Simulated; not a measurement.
A set of 12 reactions (group exchange), with CCSD(T)/CBS values in kJ/mol:

| reaction | ΔE |
| --- | --- |
| `FC[SiH2]BS` + `O[SiH3]` → `O[SiH2][SiH2]CF` + `BS` | -4.3 |
| `CCCCCCl` + CH₄ → `CCCCl` + `CCC` | 9.7 |
| `NB1OC1F` + CH₄ → `CC1OB1N` + H–F | -30.2 |
| `F[C@H]1O[Si@H]1[GeH3]` + `CS[SiH3]` → `[SiH3]S[CH2][GeH3]` + `FC1O[SiH2]1` | 35.3 |
| `C[Si](C)(N)O` + CH₄ → `C[Si](C)(C)O` + NH₃ | 68.1 |
| `[OH][In]([F])[Br]` + CH₄ → `[CH3][In]([OH])[Br]` + H–F | 49.0 |
| `F[B]1[CH2][AlH]1` + CH₄ → `C[B]1[CH2][AlH]1` + H–F | 97.4 |
| `C[Si](C)(N)O` + `COC(Cl)I` → `CO[Si](C)(N)O` + `CC(Cl)I` | -145.8 |
| `[CH3][Al]([NH2])[AlH2]` + `CCl` → `[CH3][Al]([AlH2])[CH2]Cl` + NH₃ | 86.7 |
| `O[SiH2]PO` + SiH₄ → `OP[SiH2][SiH3]` + H₂O | 80.5 |
| `C[Se][BH][AlH2]` + SiH₄ → `C[Se]B[SiH3]` + `[AlH3]` | -5.8 |
| `O[SiH](F)[SiH2]S` + `[OH][SbH][OH]` → `[OH][Sb]([OH])[SiH2]S` + `O[SiH2]F` | -43.6 |

Calculated with an electronic-structure code (gas phase, PBE0-D4/def2-TZVP geometries, no zero-point term in ΔE). CBS: MP2 limit from def2 TZ/QZ plus the TZ coupled-cluster correction, frozen cores. This one scheme is used for every species. Functionals use def2-TZVPP. B3LYP here is the variant with VWN-RPA as its local correlation; programs differ in this. Elements past krypton have def2 core potentials. For Br, Ge, I, In, Sb, Se outer-core shells are correlated without core-valence functions, which leaves a few kJ/mol of doubt a bond. Scalar relativity is left out up to krypton. Each species was taken in one conformer, which may not be the lowest. Close contacts that the SMILES don't draw, and that count in the energies: H···Al 1.99 Å in `F[B]1[CH2][AlH]1`; H···Al 1.95 Å in `C[B]1[CH2][AlH]1`; Cl···Al 2.50 Å in `[CH3][Al]([AlH2])[CH2]Cl`.

(1) Give the mean, mean absolute and largest difference (level minus CCSD(T)/CBS, kJ/mol) for: r2SCAN-D4, ωB97X-V, ωB97M-V, B2PLYP, PBE, PBE0, B3LYP, MP2/def2-TZVPP, SCS-MP2/def2-TZVPP, CCSD/def2-TZVPP, MP2/def2-QZVPP, SCS-MP2/def2-QZVPP, MP2/CBS(def2), CCSD/CBS(def2). (An estimate is asked.)

The largest T1 diagnostic in the set is 0.015, for `[OH][SbH][OH]` (customary mark 0.02).

CCSD(T)/CBS is a level of theory with its own doubt, and the functionals carry their triple-zeta basis error, so these figures describe this set and don't rank the functionals.

## Answers

(1) The program gave:
```tsv
level	mean	mean absolute	largest
r2SCAN-D4	5.5	6.6	18.1
ωB97X-V	5.2	6.0	16.6
ωB97M-V	3.9	4.6	14.4
B2PLYP	5.3	6.1	13.8
PBE	4.2	9.7	22.9
PBE0	2.7	6.6	13.8
B3LYP	7.8	9.4	22.0
MP2/def2-TZVPP	-1.1	3.5	9.0
SCS-MP2/def2-TZVPP	1.8	3.8	14.7
CCSD/def2-TZVPP	2.1	3.0	6.6
MP2/def2-QZVPP	-1.8	3.9	7.3
SCS-MP2/def2-QZVPP	1.2	3.8	12.8
MP2/CBS(def2)	-2.4	4.2	-8.3
CCSD/CBS(def2)	0.8	1.7	4.2
```

Wall-clock times of runs on species here (2 to 17 atoms): PBE0-D4/def2-TZVPP single point (39 runs), 0.15 to 9 s each on 2 to 4 threads, plus one NVIDIA H100 GPU for 3 of the runs; B97M-V/def2-TZVPP single point (30 runs), 0.45 to 19 s each on 2 to 4 threads, plus one NVIDIA H100 GPU for one of the runs; MP2/def2-QZVPP single point (31 runs), 3.5 to 47 s each on 2 to 4 threads, plus one NVIDIA H100 GPU for 5 of the runs; PBE0-D4/def2-TZVP vibrational analysis (29 runs), 0.8 s to 3.5 min each on 2 to 4 threads, plus one NVIDIA H100 GPU for 2 of the runs. They ran on various AMD EPYC, Arm Neoverse and Intel Xeon processors (where recorded). Some hosts and some GPUs were shared, and the program was a development build.
